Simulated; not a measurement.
Re72+, configuration [He] 2s1.

Calculated with a radial shooting solver on a logarithmic mesh with Libxc functionals: scalar-relativistic Kohn-Sham, PBE, spin-polarised, spherical densities, finite nucleus; open shells are filled with parallel spins first (spin-orbit coupling, left out, can overturn this in heavy ions); Fermi nuclear charge, rms radius 5.3698 fm.

Energy parts (hartree):
| part | energy |
|---|---|
| total | -6816.1586 |
| kinetic | 8086.9764 |
| electron-nucleus | -14989.2838 |
| Hartree | 147.2861 |
| exchange-correlation | -61.1373 |

Orbitals (lengths in bohr, moments of r in powers of bohr; r(90%) holds 90 % of the orbital's charge):
orbital  occ.  eigenvalue (hartree)  r(90%)
1s up       1             -2971.814  0.0327
1s down     1             -2970.827  0.0327
2s up       1             -742.8104   0.112

The highest occupied level is 2s up at -20213 eV. For comparison, the ionisation energy in NIST's Atomic Spectra Database is 20297.4 eV (theoretical). In exact Kohn-Sham theory the highest level is minus the ionisation energy, but local and semilocal functionals leave it too shallow, through self-interaction and a potential that decays too fast; potentials with the right tail come closer. Spin moment in Bohr magnetons: 1.

Timing: the calculation behind this took 0.05 s on one thread (processor not recorded).
